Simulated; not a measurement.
Results of a calculation; reference values are marked as such.
Am37+, 58 electrons, occupied as [Kr] 4d10 4f12.

Level of theory: Dirac Kohn-Sham, LB94 model potential, spin-unpolarised, spherical densities, finite nucleus; open shells fill j = l - 1/2 first; Fermi nuclear charge, rms radius 5.9048 fm (a radial shooting solver on a logarithmic mesh with Libxc functionals).

Energy parts (eV):
| part | energy |
|---|---|
| kinetic | 1014338.51 |
| electron-nucleus | -2034432.86 |
| Hartree | 222057.85 |
(The LB94 potential has no energy functional, so no total or exchange-correlation energy is given.)

Orbitals (lengths in bohr, moments of r in powers of bohr; r(90%) holds 90 % of the orbital's charge):
orbital,occ.,eigenvalue (eV),<r>,<r^4>,r(90%)
1s1/2,2,-126776.6,0.01300,1.643e-07,0.0242
2s1/2,2,-25044.15,0.05369,0.00002184,0.0851
2p1/2,2,-24273.33,0.04320,0.00001230,0.0734
2p3/2,4,-19742.01,0.05385,0.00002458,0.0876
3s1/2,2,-7332.114,0.1397,0.0007682,0.206
3p1/2,2,-6971.077,0.1308,0.0006440,0.198
3p3/2,4,-5913.626,0.1497,0.001060,0.224
3d3/2,4,-5333.409,0.1287,0.0006621,0.200
3d5/2,6,-5121.869,0.1343,0.0007622,0.207
4s1/2,2,-2780.967,0.2992,0.01451,0.428
4p1/2,2,-2614.897,0.2958,0.01441,0.428
4p3/2,4,-2323.615,0.3306,0.02198,0.475
4d3/2,4,-2056.429,0.3229,0.02153,0.475
4d5/2,6,-2001.743,0.3327,0.02402,0.488
4f5/2,6,-1654.847,0.3109,0.02048,0.473
4f7/2,6,-1639.272,0.3153,0.02150,0.479
5s1/2,0,-1430.538,0.5561,0.1604,0.774
5p1/2,0,-1356.188,0.5630,0.1712,0.788
5p3/2,0,-1252.015,0.6096,0.2339,0.851

The highest occupied level is 4f7/2 at -1639.3 eV. For comparison, the ionisation energy in NIST's Atomic Spectra Database is 1570 eV (theoretical). In exact Kohn-Sham theory the highest level is minus the ionisation energy; the functional's error, spin-orbit coupling or QED terms that a run lacks, the filling of open shells and the uncertainty of a tabulated value can all part the two. The electron density at the nucleus is 7.872e+06 e/bohr^3.

Beside tabulated values, note that spin-unpolarised runs miss the spin-polarisation part of the exchange energy of open shells.

Time and hardware: the calculation behind this needed 0.09 s of wall time on one thread (processor not recorded).
